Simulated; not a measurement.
The numbers below are computed, except where a source is named.
All-electron atom: U60+ in [Ar] 3d10 4s2 4p2 (the NIST ground configuration). Code: a radial shooting solver on a logarithmic mesh with Libxc functionals. Model: scalar-relativistic Kohn-Sham, Slater X-alpha with alpha = 0.844, spin-polarised, spherical densities, point nucleus; open shells are filled with parallel spins first (spin-orbit coupling, left out, can overturn this in heavy ions).

Radial electron density D(r) = 4 pi r^2 rho(r):

r (bohr)   D(r) (e/bohr)   spin D(r)
0.000547           9.968   -0.000283
0.0006953          13.83   -0.000351
0.0008769          18.85   -0.000394
0.001115           25.71   -0.000349
0.001406           34.31  -0.0000794
0.001787           45.55    0.000758
0.002254           58.80     0.00276
0.002865           74.74     0.00748
0.003613           91.52      0.0173
0.004593           108.6      0.0384
0.005839           123.0      0.0810
0.007364           131.4       0.160
0.009362           132.3       0.307
0.01181            126.1       0.547
0.01501            117.7       0.924
0.01893            116.3        1.39
0.02406            129.8        1.85
0.03035            154.8        1.98
0.03858            175.5        1.48
0.04904            170.4       0.466
0.06185            144.8   -0.000510
0.07862            130.3        1.32
0.09915            145.5        3.48
0.126              154.1        3.15
0.159              117.1       0.363
0.2021             61.25        1.65
0.2548             33.30        7.78
0.324              20.10        9.06
0.4118             7.246        3.97
0.5194             1.144       0.698
0.6603           0.05605      0.0379
0.8327         0.0008288    0.000615

D(r) has 3 maxima, at r = 0.00850, 0.0418, 0.118 bohr, and minima at 0.0175, 0.0774 bohr, inside which lie 1.86, 10.87 electrons.

Run time: the calculation behind this needed 0.16 s on one thread (processor not recorded).
